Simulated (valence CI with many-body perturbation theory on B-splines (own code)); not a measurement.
# Bk15+: E2, M1 decay

Method: configuration interaction combined with many-body perturbation theory (CI+MBPT): four valence electrons over a frozen Dirac-Fock core [Xe] 4f14 5d10, a basis of 8 s, 8 p, 9 d, 9 f, 6 g, 3 h, 2 i functions for each j, with the one-electron correlation potential Σ1, the two-electron term Σ2, the three-electron term Σ3, Breit, model QED; selected CI, second order for the rest (own B-spline code, finite nucleus).

No measured levels were compared; by estimate terms of the open shell hold to a few per cent of their energy, and close levels can change places; configurations with another count of f electrons can be misplaced by thousands of cm⁻¹. Core correlation moves these levels by up to 31000 cm⁻¹, and in measured spectra 5 to 20 % of such shifts remained as error; rates that hang on mixing are uncertain with them.

Lines 51 to 100 of 120 in falling wavelength, among levels below 39.113 eV, chosen from the decays that carry over 1 % of a level's rate. Wavelengths and rates use the calculated energies, so an error of 2000 cm⁻¹ moves a line at 1524 Å by 3 % and its rate by three times that or more. Electric multipoles are in the length gauge, E1 and E2 with the static RPA response of the core. Weak lines are less certain than strong ones. Lines between different terms over intervals too small for the method are left out, as are lines whose strength nearly cancels. Branching is blank where the lifetime is uncertain.

Levels are named by their leading jj configuration (3d3/2^4 stands for four electrons in 3d with j = 3/2), which in mixed levels can hold well under half, so a name can repeat and another be missing.

| λ vac (Å) | Upper | Lower | Type | A (s⁻¹) | Branch % |
| --- | --- | --- | --- | --- | --- |
| 1524 | (5f5/2 5f7/2 6s^2) J=2 | (5f5/2 6s^2 6p1/2) J=2 | M1 | 4.90e+01 | 28.4 |
| 1524 | (5f5/2 5f7/2 6s^2) J=2 | (5f5/2 6s^2 6p1/2) J=2 | E2 | 3.92e+00 | 2.3 |
| 1397 | (5f7/2^2 6s^2) J=2 | (5f7/2 6s^2 6p1/2) J=3 | M1 | 4.97e+01 | 21.0 |
| 1364 | (5f5/2 5f7/2 6s^2) J=2 | (5f5/2 6s^2 6p1/2) J=3 | M1 | 7.19e+00 | 4.2 |
| 1287 | (5f7/2^2 6s^2) J=4 | (5f5/2 6s^2 6p1/2) J=3 | M1 | 5.99e+01 | 19.5 |
| 1248 | (5f7/2^2 6s^2) J=0 | (5f5/2^2 6s^2) J=2 | E2 | 8.62e+00 |  |
| 1161 | (5f7/2^2 6s^2) J=2 | (5f5/2 6s^2 6p1/2) J=2 | M1 | 1.51e+01 | 6.4 |
| 1070 | (5f5/2 5f7/2 6s^2) J=2 | (6s^2 6p1/2^2) J=0 | E2 | 2.77e+00 | 1.6 |
| 1066 | (5f7/2^2 6s^2) J=2 | (5f5/2 6s^2 6p1/2) J=3 | M1 | 7.79e+00 | 3.3 |
| 999.5 | (5f5/2 5f7/2 6s^2) J=1 | (6s^2 6p1/2^2) J=0 | M1 | 3.90e+02 | 93.6 |
| 833.7 | (5f7/2^2 6s^2) J=0 | (5f5/2 6s^2 6p1/2) J=2 | E2 | 1.18e+02 |  |
| 752.3 | (5f7/2 6s^2 6p3/2) J=4 | (5f5/2 5f7/2 6s^2) J=6 | E2 | 2.35e+03 | 3.0 |
| 747.5 | (5f5/2 6s^2 6p3/2) J=4 | (5f7/2^2 6s^2) J=6 | E2 | 1.29e+03 | 1.7 |
| 745.2 | (6s^2 6p1/2 6p3/2) J=2 | (5f5/2^2 6s^2) J=4 | E2 | 2.14e+02 | 1.0 |
| 738.8 | (5f7/2 6s^2 6p3/2) J=3 | (5f7/2^2 6s^2) J=4 | E2 | 1.33e+03 | 1.7 |
| 731.3 | (5f5/2 6s^2 6p3/2) J=3 | (5f5/2 5f7/2 6s^2) J=5 | E2 | 1.13e+03 | 1.5 |
| 714.4 | (5f5/2 6s^2 6p3/2) J=2 | (5f5/2 5f7/2 6s^2) J=3 | E2 | 1.20e+03 | 1.6 |
| 702.4 | (6s^2 6p1/2 6p3/2) J=1 | (5f7/2 6s^2 6p1/2) J=3 | E2 | 3.07e+03 | 4.0 |
| 674.6 | (5f7/2 6s^2 6p3/2) J=5 | (5f7/2^2 6s^2) J=6 | E2 | 1.71e+03 | 2.3 |
| 671.9 | (6s^2 6p1/2 6p3/2) J=2 | (5f7/2 6s^2 6p1/2) J=4 | E2 | 1.57e+03 | 7.5 |
| 666.5 | (6s^2 6p1/2 6p3/2) J=2 | (5f7/2 6s^2 6p1/2) J=3 | M1 | 1.70e+03 | 8.1 |
| 666.5 | (6s^2 6p1/2 6p3/2) J=2 | (5f7/2 6s^2 6p1/2) J=3 | E2 | 5.74e+02 | 2.7 |
| 657.0 | (5f5/2 6s^2 6p3/2) J=2 | (5f5/2^2 6s^2) J=2 | M1 | 9.95e+02 | 1.3 |
| 652.7 | (5f7/2 6s^2 6p3/2) J=5 | (5f5/2 5f7/2 6s^2) J=4 | M1 | 2.17e+03 | 2.9 |
| 641.9 | (5f7/2 6s^2 6p3/2) J=4 | (5f5/2 5f7/2 6s^2) J=4 | M1 | 1.06e+03 | 1.3 |
| 635.5 | (5f5/2 6s^2 6p3/2) J=1 | (5f5/2^2 6s^2) J=2 | E2 | 1.60e+03 | 1.9 |
| 635.5 | (5f5/2 6s^2 6p3/2) J=1 | (5f5/2^2 6s^2) J=2 | M1 | 1.39e+03 | 1.7 |
| 618.6 | (5f5/2 6s^2 6p3/2) J=2 | (5f5/2^2 6s^2) J=4 | E2 | 1.10e+03 | 1.5 |
| 607.8 | (6s^2 6p1/2 6p3/2) J=2 | (5f5/2 6s^2 6p1/2) J=2 | M1 | 2.46e+03 | 11.8 |
| 580.6 | (6s^2 6p1/2 6p3/2) J=2 | (5f5/2 6s^2 6p1/2) J=3 | E2 | 2.55e+03 | 12.2 |
| 580.6 | (6s^2 6p1/2 6p3/2) J=2 | (5f5/2 6s^2 6p1/2) J=3 | M1 | 6.40e+02 | 3.1 |
| 567.0 | (5f7/2 6s^2 6p3/2) J=5 | (5f5/2^2 6s^2) J=4 | M1 | 2.56e+03 | 3.4 |
| 566.4 | (5f5/2 6s^2 6p3/2) J=4 | (5f7/2 6s^2 6p1/2) J=4 | M1 | 5.68e+03 | 7.3 |
| 566.4 | (5f5/2 6s^2 6p3/2) J=4 | (5f7/2 6s^2 6p1/2) J=4 | E2 | 1.95e+03 | 2.5 |
| 562.6 | (5f5/2 6s^2 6p3/2) J=4 | (5f7/2 6s^2 6p1/2) J=3 | M1 | 4.56e+03 | 5.9 |
| 562.6 | (5f5/2 6s^2 6p3/2) J=4 | (5f7/2 6s^2 6p1/2) J=3 | E2 | 1.06e+03 | 1.4 |
| 558.8 | (5f7/2 6s^2 6p3/2) J=4 | (5f5/2^2 6s^2) J=4 | M1 | 1.12e+03 | 1.4 |
| 547.8 | (5f5/2 6s^2 6p3/2) J=3 | (5f5/2 6s^2 6p1/2) J=2 | M1 | 2.37e+04 | 31.6 |
| 547.8 | (5f5/2 6s^2 6p3/2) J=3 | (5f5/2 6s^2 6p1/2) J=2 | E2 | 5.64e+03 | 7.5 |
| 541.3 | (6s^2 6p1/2 6p3/2) J=1 | (6s^2 6p1/2^2) J=0 | M1 | 7.18e+04 | 93.9 |
| 527.3 | (5f7/2 6s^2 6p3/2) J=3 | (5f7/2 6s^2 6p1/2) J=4 | M1 | 1.31e+04 | 16.9 |
| 527.3 | (5f7/2 6s^2 6p3/2) J=3 | (5f7/2 6s^2 6p1/2) J=4 | E2 | 1.08e+04 | 13.9 |
| 525.6 | (5f5/2 6s^2 6p3/2) J=3 | (5f5/2 6s^2 6p1/2) J=3 | M1 | 3.28e+04 | 43.7 |
| 525.6 | (5f5/2 6s^2 6p3/2) J=3 | (5f5/2 6s^2 6p1/2) J=3 | E2 | 9.27e+03 | 12.3 |
| 524.0 | (5f7/2 6s^2 6p3/2) J=3 | (5f7/2 6s^2 6p1/2) J=3 | M1 | 4.35e+04 | 56.2 |
| 524.0 | (5f7/2 6s^2 6p3/2) J=3 | (5f7/2 6s^2 6p1/2) J=3 | E2 | 4.11e+03 | 5.3 |
| 523.5 | (5f7/2 6s^2 6p3/2) J=5 | (5f7/2 6s^2 6p1/2) J=4 | M1 | 5.42e+04 | 71.3 |
| 523.5 | (5f7/2 6s^2 6p3/2) J=5 | (5f7/2 6s^2 6p1/2) J=4 | E2 | 4.14e+03 | 5.4 |
| 520.9 | (5f5/2 6s^2 6p3/2) J=2 | (5f5/2 6s^2 6p1/2) J=2 | M1 | 4.09e+04 | 54.4 |
| 520.9 | (5f5/2 6s^2 6p3/2) J=2 | (5f5/2 6s^2 6p1/2) J=2 | E2 | 3.32e+03 | 4.4 |

Time and hardware: the calculation behind this took 15 min of wall time on one thread of Arm Neoverse N1. The host was shared with other jobs, which can slow a run.
